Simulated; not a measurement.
A set of 12 reactions (germylene extrusion), with CCSD(T)/CBS values in kJ/mol:

```
                                                reaction     ΔE
               `[CH3][GeH2][C]#N` → `C#N` + `[CH3][GeH]`  196.1
           `[CH3][GeH]([NH2])[OH]` → `[CH3][GeH]` + `NO`  450.5
`C=C[CH2][Ge]([F])([O]C)[O]C` → `C[O][Ge][O]C` + `C=CCF`  201.1
                 `[F][GeH2][CH2]Cl` → `CCl` + `[F][GeH]`   97.2
        `[CH3][GeH]([NH2])[OH]` → `[CH3][Ge][NH2]` + H₂O  122.2
          `[CH3][GeH]([NH2])[OH]` → CH₃NH₂ + `[OH][GeH]`  201.8
                 `[SiH3][GeH2][Cl]` → `[Cl][GeH]` + SiH₄  129.0
         `[CH3][GeH]([NH2])[OH]` → CH₄ + `[NH2][Ge][OH]`   27.9
                      `Cl[CH2][GeH3]` → `CCl` + `[GeH2]`  150.0
         `[CH3][GeH]([NH2])[OH]` → NH₃ + `[CH3][Ge][OH]`  114.8
                 `C[CH]([GeH3])C#N` → `CCC#N` + `[GeH2]`  154.8
    `[F][Ge]([F])([F])[SiH3]` → `[F][Ge][F]` + `F[SiH3]`   -6.0
```

Isolated molecules relaxed with PBE0-D4/def2-TZVP; ΔE leaves out vibrations. CCSD(T)/CBS adds triple-zeta CCSD(T) − MP2 to the extrapolated MP2 energy (def2 sets, frozen cores). This one scheme is used for every species. Functionals use def2-TZVPP. B3LYP here is the variant with VWN-RPA as its local correlation; programs differ in this. For Ge outer-core shells are correlated without core-valence functions, which leaves a few kJ/mol of doubt a bond. Scalar relativity is left out up to krypton. One conformer a species, not always the lowest.

**Question.** Give the mean, mean absolute and largest difference (level minus CCSD(T)/CBS, kJ/mol) for: PBE-D4, PBE0-D4, B3LYP-D4, B2PLYP, PBE, r2SCAN, PBE0, B3LYP, HF/def2-TZVPP, SCS-MP2/def2-TZVPP, CCSD(T)/def2-TZVPP, HF/def2-QZVPP, MP2/CBS(def2), CCSD/CBS(def2). (Estimate.)

**Answer.** Computed: 
| level | mean | mean absolute | largest |
| --- | --- | --- | --- |
| PBE-D4 | -13.1 | 14.2 | -33.0 |
| PBE0-D4 | 2.7 | 6.5 | 19.5 |
| B3LYP-D4 | -21.3 | 21.3 | -30.4 |
| B2PLYP | -12.2 | 12.2 | -21.4 |
| PBE | -21.1 | 21.1 | -45.1 |
| r2SCAN | 4.9 | 6.7 | 17.0 |
| PBE0 | -4.4 | 7.5 | -19.6 |
| B3LYP | -34.0 | 34.0 | -51.6 |
| HF/def2-TZVPP | -14.8 | 16.5 | -41.1 |
| SCS-MP2/def2-TZVPP | 9.6 | 9.6 | 16.5 |
| CCSD(T)/def2-TZVPP | 8.8 | 8.8 | 16.1 |
| HF/def2-QZVPP | -16.0 | 17.3 | -42.5 |
| MP2/CBS(def2) | 14.1 | 14.1 | 30.9 |
| CCSD/CBS(def2) | -2.7 | 2.7 | -7.1 |

The largest T1 diagnostic in the set is 0.016, for `[OH][GeH]` (customary mark 0.02).

CCSD(T)/CBS is a level of theory with its own doubt, and the functionals carry their triple-zeta basis error, so these figures describe this set and don't rank the functionals.

Wall-clock times of runs on species here (3 to 20 atoms): PBE0-D4/def2-TZVPP single point (29 runs), 0.2 to 8.5 s each on 2 to 5 threads, plus one NVIDIA H100 GPU for one of the runs; B3LYP-D4/def2-TZVPP single point (29 runs), 0.25 to 11 s each on 2 to 5 threads, plus one NVIDIA H100 GPU for one of the runs; CCSD(T)/def2-QZVPP single point (17 runs), 1.4 to 29 s each on 2 to 4 threads, plus one NVIDIA H100 GPU for 6 of the runs; PBE0-D4/def2-TZVP vibrational analysis (26 runs), 0.8 s to 4.5 min each on 2 to 4 threads. They ran on various AMD EPYC, Arm Neoverse and Intel Xeon processors (where recorded). Some hosts and some GPUs were shared, and the program was a development build.
